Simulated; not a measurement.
All-electron atom: the americium ion Am3+ in [Rn] 5f6.

All-electron calculation, scalar-relativistic Kohn-Sham, BLYP, spin-polarised, spherical densities, point nucleus; open shells are filled with parallel spins first (spin-orbit coupling, left out, can overturn this in heavy ions). Program: a radial shooting solver on a logarithmic mesh with Libxc functionals.

Energy parts (eV):
part                       energy
total                  -826965.65
kinetic                 988414.07
electron-nucleus      -2105496.52
Hartree                 303752.82
exchange-correlation    -13636.02

Orbitals (lengths in bohr, moments of r in powers of bohr; <r^-3> diverges for s and p1/2; r(90%) holds 90 % of the orbital's charge):
| orbital | occ. | eigenvalue (eV) | r(90%) | <1/r> | <r^-3> |
|---|---|---|---|---|---|
| 1s up | 1 | -125699.3 | 0.0241 | 130.7 | - |
| 1s down | 1 | -125699.3 | 0.0241 | 130.7 | - |
| 2s up | 1 | -23816.02 | 0.0853 | 30.79 | - |
| 2s down | 1 | -23816.00 | 0.0853 | 30.79 | - |
| 2p up | 3 | -19538.20 | 0.0840 | 25.17 | 54580 |
| 2p down | 3 | -19538.19 | 0.0840 | 25.17 | 54580 |
| 3s up | 1 | -6095.108 | 0.207 | 11.31 | - |
| 3s down | 1 | -6094.435 | 0.207 | 11.31 | - |
| 3p up | 3 | -4917.916 | 0.218 | 9.738 | 13410 |
| 3p down | 3 | -4917.209 | 0.218 | 9.738 | 13410 |
| 3d up | 5 | -3952.313 | 0.206 | 9.000 | 1444 |
| 3d down | 5 | -3951.759 | 0.206 | 9.000 | 1444 |
| 4s up | 1 | -1601.816 | 0.434 | 4.943 | - |
| 4s down | 1 | -1601.374 | 0.434 | 4.942 | - |
| 4p up | 3 | -1218.110 | 0.474 | 4.305 | 3587 |
| 4p down | 3 | -1217.742 | 0.474 | 4.304 | 3586 |
| 4d up | 5 | -851.2561 | 0.503 | 3.888 | 354.4 |
| 4d down | 5 | -850.8502 | 0.503 | 3.888 | 354.3 |
| 4f up | 7 | -468.8256 | 0.515 | 3.548 | 80.32 |
| 4f down | 7 | -468.1772 | 0.515 | 3.548 | 80.31 |
| 5s up | 1 | -382.0784 | 0.883 | 2.251 | - |
| 5s down | 1 | -379.9135 | 0.880 | 2.258 | - |
| 5p up | 3 | -261.8060 | 1.00 | 1.930 | 878.5 |
| 5p down | 3 | -258.9791 | 1.00 | 1.937 | 886.8 |
| 5d up | 5 | -140.2989 | 1.20 | 1.610 | 71.67 |
| 5d down | 5 | -136.8933 | 1.19 | 1.617 | 72.47 |
| 5f up | 6 | -30.6157 | 1.96 | 1.070 | 7.970 |
| 5f down | 0 | -27.2614 | 2.05 | 1.051 | 7.734 |
| 6s up | 1 | -78.8065 | 1.93 | 0.9705 | - |
| 6s down | 1 | -75.6054 | 1.95 | 0.9600 | - |
| 6p up | 3 | -49.4435 | 2.40 | 0.7724 | 147.3 |
| 6p down | 3 | -47.0658 | 2.45 | 0.7568 | 139.4 |

The highest occupied level is 5f up at -30.616 eV. Spin moment in Bohr magnetons: 6. Summed over all electrons, <r^2> = 50.81 bohr^2, which gives a Langevin (diamagnetic) susceptibility term of -40.2 x 10^-6 cm^3/mol. For comparison, the ionisation energy in NIST's Atomic Spectra Database is 36.8 eV (semi-empirical). In exact Kohn-Sham theory the highest level is minus the ionisation energy, but local and semilocal functionals leave it too shallow, through self-interaction and a potential that decays too fast; potentials with the right tail come closer. The density falls to 0.001 e/bohr^3 at r = 3.49 bohr.

Timing: the calculation behind this took 0.48 s (wall time) on one thread of Arm Neoverse N1. The host was shared with other jobs, which can slow a run.
